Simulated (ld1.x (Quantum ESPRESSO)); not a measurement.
Building the TM potential for Np (Z = 93) (PBEsol, scalar-relativistic).

ld1.x (Quantum ESPRESSO) 7.5 input, shortened:

```
&input
   title='Np', zed=93., rel=1, dft='PBESOL', iswitch=3,
   config='[Rn] 5f4 6d1.5 7s1.5 7p0'
 /
 &inputp
   pseudotype=2, tm=.true., lloc=1,
   nlcc=.true., new_core_ps=.true., rcore=1.15
 /
4
6S  1  0   2.00   0.00  1.60  1.60  0.0
6D  3  2   1.50   0.00  3.50  3.50  0.0
5F  4  3   4.00   0.00  1.50  1.50  0.0
6P  2  1   6.00   0.00  3.15  3.15  0.0
 &test
   configts(1)='5f4 6s2 6p6 6d1.5 7s1.5 7p0'
 /
```

Occupied shells without a wave of their own: 7s. They enter only through the test configuration that unscreens the potential, and ld1.x also counts them in the model core charge.

All-electron outer shells of the reference configuration (PBEsol, scalar-relativistic, ld1.x):

| shell | level (eV) | outermost node (bohr) | outermost maximum (bohr) |
| --- | --- | --- | --- |
| 5p | -216.85 | 0.40 | 0.69 |
| 5d | -104.18 | 0.42 | 0.78 |
| 6s | -49.56 | 0.76 | 1.32 |
| 6p | -23.60 | 0.87 | 1.58 |
| 7s | -4.17 | 1.71 | 3.42 |
| 5f | -3.86 | 0.43 | 1.02 |
| 6d | -2.05 | 1.05 | 2.38 |
| 7p | -1.05 | 2.18 | 4.98 |

Question: Does this generation succeed?

Answer: No. ld1.x (Quantum ESPRESSO) 7.5 stopped with "run_pseudo: Errors in PS-KS equation": the pseudo-atom solver did not find the valence states with the expected number of nodes, which is the usual sign of a ghost state. Before that it printed "Warning: n=2, l=0 expected 1 nodes, found 2".

Run time: the run behind this lasted 1.3 s of wall time on one thread (processor not recorded).
